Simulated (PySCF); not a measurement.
B(H)2(OH)(HNMe2) (C2H10BNO), SMILES BO.CNC (of its parts, which are bonded in the computed structure), neutral, multiplicity 1. Atoms are numbered in the order given.

```xyz
15

B     -0.5138    -0.4598    -1.0066
H      0.4206    -1.1991    -1.3366
H     -1.5751    -1.0535    -0.8056
O     -0.6682     0.7513    -1.7530
H      0.0330     0.8457    -2.3989
C      1.1057     0.8356     0.5712
N     -0.1008     0.0098     0.5537
C     -0.0317    -1.1324     1.4619
H      1.3054     1.2483     1.5725
H      1.9564     0.2159     0.2547
H      0.9687     1.6457    -0.1556
H     -0.8933     0.5982     0.8193
H      0.1640    -0.8163     2.4984
H      0.7743    -1.7984     1.1256
H     -0.9779    -1.6856     1.4085
```
Charge 0, spin multiplicity 1.

Geometry optimised at PBE0-D3(BJ)/def2-SVP. The structure was generated by enumeration; whether it is a known compound was not checked.

Calculation: TDA-ωB97X/def2-SVPD run with PySCF 2.14.0.

Vertical excitations. The molecule is in vacuum.

Computed excitation energies, oscillator strengths and character:
```csv
state,energy (eV),λ (nm),f,main pairs
S1,7.13,174,0.016,"HOMO→LUMO 64 %, HOMO→LUMO+1 18 %"
S2,7.68,161,0.046,"HOMO→LUMO+1 34 %, HOMO−1→LUMO 11 %, HOMO→LUMO 11 %, HOMO−1→LUMO+1 10 %"
S3,7.82,159,0.005,"HOMO−1→LUMO 44 %, HOMO−1→LUMO+1 17 %, HOMO→LUMO+1 16 %, HOMO→LUMO+3 8 %"
S4,8.34,149,0.009,"HOMO−1→LUMO+1 29 %, HOMO→LUMO+3 22 %, HOMO−1→LUMO 10 %, HOMO−1→LUMO+4 9 %"
S5,8.46,147,0.030,"HOMO→LUMO+3 36 %, HOMO−1→LUMO 11 %, HOMO→LUMO+5 11 %, HOMO−1→LUMO+3 11 %"
S6,8.66,143,0.014,"HOMO→LUMO+2 44 %, HOMO→LUMO+5 21 %, HOMO→LUMO+3 7 %"
S7,9.05,137,0.135,"HOMO−1→LUMO+3 58 %, HOMO−1→LUMO+4 10 %"
S8,9.06,137,0.040,"HOMO→LUMO+5 38 %, HOMO→LUMO+2 17 %, HOMO→LUMO+7 12 %, HOMO−1→LUMO+2 9 %"
S9,9.38,132,0.042,"HOMO−1→LUMO+2 51 %, HOMO−1→LUMO+5 15 %"
S10,9.43,131,0.067,"HOMO→LUMO+4 35 %, HOMO−2→LUMO+1 10 %, HOMO→LUMO+1 7 %, HOMO→LUMO+2 6 %"
T1,6.99,177,0,"HOMO→LUMO 54 %, HOMO→LUMO+1 22 %"
T2,7.55,164,0,"HOMO→LUMO+1 19 %, HOMO→LUMO 18 %, HOMO−1→LUMO+1 15 %, HOMO−1→LUMO 13 %"
T3,7.62,163,0,"HOMO−1→LUMO 38 %, HOMO→LUMO+1 22 %, HOMO−1→LUMO+1 11 %, HOMO→LUMO+3 8 %"
T4,8.18,152,0,"HOMO−1→LUMO+1 34 %, HOMO−1→LUMO 15 %, HOMO−1→LUMO+4 11 %, HOMO−1→LUMO+3 9 %"
```
Triplets are in the Tamm–Dancoff approximation.
